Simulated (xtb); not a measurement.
Input for xtb:
```
$ xtb coord --gfn 2 --chrg 1 --json

# file coord
$coord
     -5.3755957955       0.0878666145       0.0767350505  c
     -2.8059357421       0.0420570265       0.0423736879  c
     -1.4498231107      -2.1243674460      -0.8870572661  c
      1.1239490056      -2.1487304188      -0.9160166009  c
      2.5296779650      -0.0556144887      -0.0346116568  c
      5.3005248000      -0.0763958447      -0.0743053351  c
      1.2234127560       2.0921312316       0.8811234883  c
     -1.3467204470       2.1606807256       0.9280287395  c
     -6.4800809055      -1.4931550409      -0.5881211881  h
     -6.4047434776       1.7077876019       0.7683561227  h
     -2.5183572961      -3.7282449798      -1.5580127092  h
      2.1275552250      -3.7826101706      -1.6150275794  h
      6.0691188015      -1.9189998531      -0.5520349402  h
      6.0639080895       0.5638839955       1.7317708532  h
      5.9755034133       1.2985774819      -1.4644600599  h
      2.3081891564       3.6867836895       1.5497258633  h
     -2.3380293303       3.8002128183       1.6301834664  h
$end
```

Q: Estimate the total energy that GFN2-xTB (xtb) returns for this input.

A: -21.2254 Eh

Q: What is the computed partial charges in atom order (GFN2-xTB)?

A: C1 -0.01, C2 0.05, C3 0.01, C4 -0.02, C5 0.10, C6 -0.14, C7 -0.02, C8 0.01, H9 0.13, H10 0.13, H11 0.10, H12 0.10, H13 0.10, H14 0.12, H15 0.13, H16 0.10, H17 0.10

Q: Estimate the HOMO-LUMO gap that GFN2-xTB returns for this input.

A: 2.04 eV
